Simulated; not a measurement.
Species: Ts I. Configuration: [Rn] 5f14 6d9.75 7s2 7p5.25 (fractional occupations, a model configuration).

Calculated with a radial shooting solver on a logarithmic mesh with Libxc functionals: Dirac Kohn-Sham, PBEsol, spin-unpolarised, spherical densities, point nucleus; open shells fill j = l - 1/2 first.

Energy parts (eV):
total: -1464714.15
kinetic: 2314070.25
electron-nucleus: -4267913.56
Hartree: 509945.02
exchange-correlation: -20815.86

Orbitals (lengths in bohr, moments of r in powers of bohr; r(90%) holds 90 % of the orbital's charge):
orbital,occ.,eigenvalue (eV),r(90%),small-component weight
1s1/2,2,-219063.9,0.0171,2.37e-01
2s1/2,2,-45603.48,0.0593,5.91e-02
2p1/2,2,-44160.34,0.0497,5.92e-02
2p3/2,4,-29985.36,0.0692,4.26e-02
3s1/2,2,-12340.88,0.146,2.07e-02
3p1/2,2,-11719.94,0.139,2.07e-02
3p3/2,4,-8259.185,0.174,1.57e-02
3d3/2,4,-7438.905,0.154,1.56e-02
3d5/2,6,-6891.920,0.162,1.47e-02
4s1/2,2,-3614.114,0.301,8.16e-03
4p1/2,2,-3323.489,0.300,8.03e-03
4p3/2,4,-2322.197,0.364,6.13e-03
4d3/2,4,-1919.025,0.359,5.89e-03
4d5/2,6,-1768.237,0.375,5.53e-03
4f5/2,6,-1240.988,0.355,5.17e-03
4f7/2,8,-1195.976,0.362,5.02e-03
5s1/2,2,-990.0335,0.580,3.18e-03
5p1/2,2,-860.7054,0.593,3.05e-03
5p3/2,4,-564.0713,0.717,2.26e-03
5d3/2,4,-390.3984,0.763,2.01e-03
5d5/2,6,-350.5184,0.798,1.87e-03
5f5/2,6,-142.5703,0.924,1.44e-03
5f7/2,8,-133.4366,0.946,1.39e-03
6s1/2,2,-207.5236,1.15,1.03e-03
6p1/2,2,-158.6896,1.22,9.19e-04
6p3/2,4,-89.2206,1.53,6.08e-04
6d3/2,4,-34.3016,1.90,4.13e-04
6d5/2,5.75,-28.0243,2.04,3.64e-04
7s1/2,2,-24.7809,2.66,2.11e-04
7p1/2,2,-12.7258,3.21,1.48e-04
7p3/2,3.25,-4.7939,4.69,6.74e-05

The highest occupied level is 7p3/2 at -4.794 eV. Summed over all electrons, <r^2> = 98.11 bohr^2, which gives a Langevin (diamagnetic) susceptibility term of -77.7 x 10^-6 cm^3/mol.

Run on one thread of a shared host, so times are rough (Arm Neoverse V2): 0.25 s of CPU time, 0.25 s wall, 15 iterations on 2728 mesh points.
